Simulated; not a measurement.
Reaction (ligand exchange at the Nb–N bond): `[CH3][Nb](=[NH])([NH2])[NH2]` + H–F → `[CH3][Nb](=[NH])([NH2])[F]` + NH₃

Program: an electronic-structure code. Geometries: PBE0-D4/def2-TZVP. ΔE: electronic, gas phase. CCSD(T)/CBS adds triple-zeta CCSD(T) − MP2 to the extrapolated MP2 energy (def2 sets, frozen cores). This one scheme is used for every species. Functionals use def2-TZVPP. B3LYP here is the variant with VWN-RPA as its local correlation; programs differ in this. HSE06 is defined as in plane-wave codes. def2 core potentials past Kr. For Nb outer-core shells are correlated without core-valence functions, which leaves a few kJ/mol of doubt a bond. One conformer a species, not always the lowest.

`[CH3][Nb](=[NH])([NH2])[NH2]`:

Cartesian coordinates in Å:
```
C 1.320 1.281 -0.259
Nb -0.223 -0.183 0.201
N -0.482 -0.078 1.925
N -1.880 0.378 -0.733
N 0.504 -1.976 -0.232
H 1.538 1.273 -1.335
H 1.001 2.291 0.014
H 2.247 1.060 0.276
H -0.592 0.020 2.922
H -2.028 0.276 -1.728
H -2.733 0.699 -0.300
H 0.720 -2.710 0.425
H 0.608 -2.330 -1.175
```

H–F:

```xyz
2

F    -0.376   -0.101   -0.245
H     0.376    0.101    0.245
```

`[CH3][Nb](=[NH])([NH2])[F]`:

Cartesian coordinates in Å:
```
C -0.363 1.595 -0.338
Nb -0.440 -0.502 0.164
N -0.297 -1.308 -1.376
N 1.229 -0.911 1.109
F -2.038 -0.843 1.114
H 0.519 1.850 -0.930
H -1.251 1.859 -0.923
H -0.359 2.200 0.577
H -0.393 -1.830 -2.233
H 1.392 -0.651 2.074
H 2.001 -1.459 0.761
```

NH₃:

Z-matrix (Å, degrees):
```
N
H 1 1.013
H 1 1.013 2 107.1
H 1 1.013 2 107.1 3 -114.5
```

```json
{"level": "revPBE-D4", "ΔE (kJ/mol)": "-99.7"}
{"level": "B3LYP-D4", "ΔE (kJ/mol)": "-102.0"}
{"level": "r2SCANh-D4", "ΔE (kJ/mol)": "-104.5"}
{"level": "HSE06-D4", "ΔE (kJ/mol)": "-97.7"}
{"level": "BLYP", "ΔE (kJ/mol)": "-112.0"}
{"level": "B3LYP", "ΔE (kJ/mol)": "-108.3"}
{"level": "r2SCANh", "ΔE (kJ/mol)": "-105.9"}
{"level": "HF/def2-QZVPP", "ΔE (kJ/mol)": "-109.1"}
```

(1) What does CCSD(T)/CBS give? (An estimate is asked.)

Largest T1 diagnostic among the species: 0.020, so the coupled-cluster value is less sure than usual.

## Answers

(1) The program gave: -90.3 kJ/mol. The listed levels differ from it by -9.4, -11.7, -14.2, -7.4, -21.7, -18.0, -15.6, -18.8 kJ/mol.

The D4 term adds +6.3 kJ/mol with B3LYP and +3.7 kJ/mol with PBE0; it sums over pairs of atoms, weighted by their polarisabilities, and B3LYP, whose exchange is more repulsive, gets the larger term. Leaving LDA and LC-ωPBE aside and taking each functional with its dispersion term where it has one, the values, not all of them listed here, spread over 16.0 kJ/mol, from B97M-V to PBE-QIDH. LDA lies +9.3 kJ/mol from PBE without D4.

CCSD(T)/CBS has its own doubt, a few kJ/mol and more with outer-core shells, so smaller differences from it don't rank the levels.

Wall-clock times of runs on species here (2 to 13 atoms): revPBE-D4/def2-TZVPP single point (4 runs), 0.15 to 2.7 s each on 2 to 4 threads; PBE-D4/def2-TZVPP single point (4 runs), 0.2 to 3.4 s each on 2 to 4 threads; B3LYP-D4/def2-TZVPP single point (4 runs), 0.25 to 6.5 s each on 2 to 4 threads; B97M-V/def2-TZVPP single point (4 runs), 0.45 to 14 s each on 2 to 4 threads; MP2/def2-QZVPP single point (2 runs), 24 to 34 s each on 4 threads; CCSD(T)/def2-TZVPP single point (4 runs), 0.25 s to 21 min each on 2 to 4 threads. They ran on AMD EPYC 7R13 or Arm Neoverse V1 (where recorded). Some hosts were shared with other jobs. The program was a development build.
